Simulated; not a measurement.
Results of a calculation; reference values are marked as such.
Trend from Hf2+ to Rn2+: ionisation energy by Delta-SCF between NIST ground configurations, and size. Level of theory: scalar-relativistic Kohn-Sham, SCAN, spin-polarised, spherical densities, finite nucleus; open shells are filled with parallel spins first (spin-orbit coupling, left out, can overturn this in heavy ions); meta-GGA in the generalised Kohn-Sham scheme; Fermi nuclear charge, rms radius of each element as measured or else 0.836 A^(1/3) + 0.57 fm (a radial shooting solver on a logarithmic mesh with Libxc functionals).

species       configuration  IE (eV)  NIST (eV)       kind  outermost  <r> outermost (bohr)  r at 0.001 e/bohr^3 (bohr)
Hf2+          [Xe] 4f14 5d2   22.239      22.55     theory         5d                  2.09                        3.69
Ta2+          [Xe] 4f14 5d3   24.427         23     theory         5d                  1.97                        3.72
W2+           [Xe] 4f14 5d4   26.548       26.0  semi-emp.         5d                  1.86                        3.70
Re2+          [Xe] 4f14 5d5   28.628         27     theory         5d                  1.76                        3.65
Os2+          [Xe] 4f14 5d6   26.226         25     theory         5d                  1.71                        3.63
Ir2+          [Xe] 4f14 5d7   28.782         28     theory         5d                  1.63                        3.59
Pt2+          [Xe] 4f14 5d8   31.099         29     theory         5d                  1.56                        3.54
Au2+          [Xe] 4f14 5d9   33.332         30     theory         5d                  1.49                        3.48
Hg2+         [Xe] 4f14 5d10   35.548      34.49       exp.         5d                  1.43                        3.43
Tl2+     [Xe] 4f14 5d10 6s1   30.410     29.852       exp.         6s                  2.27                        3.59
Pb2+                   [Hg]   32.135     31.937       exp.         6s                  2.17                        3.67
Bi2+               [Hg] 6p1   23.694     25.571       exp.         6p                  2.60                        3.91
Po2+               [Hg] 6p2   26.353         27  semi-emp.         6p                  2.45                        3.99
At2+               [Hg] 6p3   29.037      26.58  semi-emp.         6p                  2.33                        4.00
Rn2+               [Hg] 6p4   28.472         29  semi-emp.         6p                  2.25                        3.99

Reference values: NIST Atomic Spectra Database (exp. = measured, semi-emp. = semi-empirical, theory = theoretical value adopted there). Open shells are spherical and high-spin; term and fine-structure splittings are not resolved. Spin-orbit splitting is averaged out at the scalar-relativistic level.

Timing: 30 timed runs behind this took 0.23 to 0.39 s of wall time each (median 0.23 s), on one thread (processor not recorded).
